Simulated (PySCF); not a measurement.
Ga(OH)3(NH3) (GaH6NO3), SMILES N.[OH][Ga]([OH])[OH] (of its parts, which are bonded in the computed structure), neutral, multiplicity 1. Atoms are numbered in the order given.

```xyz
11

Ga     0.0000     0.0000     0.1914
O      1.3245     1.2053     0.4537
H      2.0186     0.8567     1.0262
O      0.3815    -1.7497     0.4537
H     -0.2673    -2.1766     1.0262
O     -1.7061     0.5444     0.4537
H     -1.7513     1.3198     1.0262
N      0.0000     0.0000    -1.8862
H     -0.9148     0.2941    -2.2325
H      0.2027    -0.9393    -2.2325
H      0.7121     0.6452    -2.2325
```
Charge 0, spin multiplicity 1.

Geometry optimised at r2SCAN-D4/def2-SVP. One conformer was computed; it need not be the lowest.

All values below come from HF/def2-TZVP in PySCF.

Atomic charges (e):

| atom | meta-Löwdin | Mulliken | IAO | Löwdin |
|---|---|---|---|---|
| Ga1 | 1.24 | 1.02 | 1.35 | -0.07 |
| O2 | -0.84 | -0.76 | -0.88 | -0.30 |
| H3 | 0.33 | 0.33 | 0.35 | 0.16 |
| O4 | -0.84 | -0.76 | -0.88 | -0.30 |
| H5 | 0.33 | 0.33 | 0.35 | 0.16 |
| O6 | -0.84 | -0.76 | -0.88 | -0.30 |
| H7 | 0.33 | 0.33 | 0.35 | 0.16 |
| N8 | -0.50 | -0.64 | -0.64 | -0.08 |
| H9 | 0.26 | 0.30 | 0.30 | 0.18 |
| H10 | 0.26 | 0.30 | 0.30 | 0.18 |
| H11 | 0.26 | 0.30 | 0.30 | 0.18 |
